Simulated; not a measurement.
Reading a saddle point

A first-order saddle point of CH5BCl2, singlet, PBE0-D4/def2-TZVP, with one imaginary mode of 1162i cm⁻¹:

B1  (-0.763, 0.213, -0.164)
C2  (0.923, -0.158, 0.086)
Cl3  (-1.264, -0.394, -1.778)
Cl4  (-1.059, 1.926, 0.291)
H5  (-0.308, -0.592, 0.694)
H6  (-1.389, -0.506, 0.705)
H7  (1.271, 0.512, -0.701)
H8  (1.354, 0.171, 1.032)
H9  (1.236, -1.173, -0.166)
(Å)

Program: an electronic-structure code. Basis: def2-TZVPP and def2-QZVPP. Cores are frozen in the correlated methods. Extrapolation: Hartree–Fock as exp(−7.88 √X), correlation as X^−2.97.

(1) Which contacts change along the imaginary mode, and what lies on either side? (Judge from chemistry; the calculation decides.)

(2) Which side is lower, and how far does the saddle lie above each? (Judge from chemistry; the value comes from the calculation.)

T1 diagnostic: at most 0.011. The start structure is not quite a true minimum (one mode of 64i cm⁻¹). The end structure is not quite a true minimum (one mode of 50i cm⁻¹).

## Answers

(1) Computed: The step is CH₃BCl₂ ([CH3][B]([Cl])[Cl]) + H₂ → BHCl₂ ([Cl][BH][Cl]) + CH₄, with the molecules in contact on both sides. Shortening one way: B1–H6, C2–H5; lengthening the same way: B1–C2, H5–H6.
```
 pair  one side (Å)  saddle (Å)  other side (Å)
B1–H6          3.16        1.29            1.19
C2–H5          3.41        1.44            1.09
B1–C2          1.55        1.74            3.59
H5–H6          0.75        1.08            2.85
```

(2) The calculation gives: The side with B1–H6, C2–H5 short is lower by 0.161 eV; the saddle lies 1.769 eV above it and 1.608 eV above the other (CCSD(T) at an estimated basis limit (MP2 extrapolated from triple and quadruple zeta, plus CCSD(T) − MP2 in triple zeta); electronic energies).

Labels in which every atom is bracketed show which atoms are joined, not bond orders.

For scale, one of the runs: CCSD(T)/def2-TZVPP, 216 basis functions, launched by `dft run in.yaml --threads 4 --pin off --events-out ev --progress --plain --max-ram 9574MiB`. The run took 73 s on 4 CPU threads of an Intel Xeon (shared host), with 3.1 GiB of host memory at its peak.
